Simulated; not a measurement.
Reaction (redistribution): `SB(Cl)Br` + `CC(C)[O][Ga]([Br])[O][SiH3]` → `CC(C)OB(S)Cl` + `[SiH3][O][Ga]([Br])[Br]`

Isolated molecules relaxed with PBE0-D4/def2-TZVP; ΔE leaves out vibrations. CBS: MP2 limit from def2 TZ/QZ plus the TZ coupled-cluster correction, frozen cores. For Br, Ga outer-core shells are correlated without core-valence functions, which leaves a few kJ/mol of doubt a bond. Scalar relativity is left out up to krypton. Each species was taken in one conformer, which may not be the lowest.

```
                      species  MP2/CBS(def2) energy (Eh)
                   `SB(Cl)Br`                -3456.30294
`CC(C)[O][Ga]([Br])[O][SiH3]`                -5056.91153
               `CC(C)OB(S)Cl`                -1076.50449
    `[SiH3][O][Ga]([Br])[Br]`                -7436.75532
```

Task: Work out ΔE.

Result: ΔE = (-1076.50449) + (-7436.75532) − (-3456.30294) − (-5056.91153) = -0.04534 Eh = -119.0 kJ/mol. CCSD(T)/CBS gives -123.8 kJ/mol.

Largest T1 diagnostic among the species: 0.012.

From PBE to PBE0 (25 % exact exchange), in def2-TZVPP and without D4, ΔE moves by −9.2 kJ/mol. In def2-TZVPP, CCSD(T) changes the Hartree–Fock value by +31.3 kJ/mol (the triples alone add +4.4 kJ/mol) and MP2 changes it by +36.1 kJ/mol. The D4 term adds +3.5 kJ/mol with B3LYP and +1.5 kJ/mol with PBE0; it sums over pairs of atoms, weighted by their polarisabilities, and B3LYP, whose exchange is more repulsive, gets the larger term.

B3LYP here is the variant with VWN-RPA as its local correlation; programs differ in this.

Wall-clock times of runs on species here (5 to 18 atoms): PBE0-D4/def2-TZVPP single point (4 runs), 4.1 to 12 s each on 2 to 4 threads, plus one NVIDIA H100 GPU for 2 of the runs; PBE0-D4/def2-TZVP vibrational analysis (2 runs), 65 to 97 s each on 2 threads, plus one NVIDIA H100 GPU for one of the runs. The processor was AMD EPYC 7R13 (where recorded). Some hosts and some GPUs were shared, and the program was a development build.
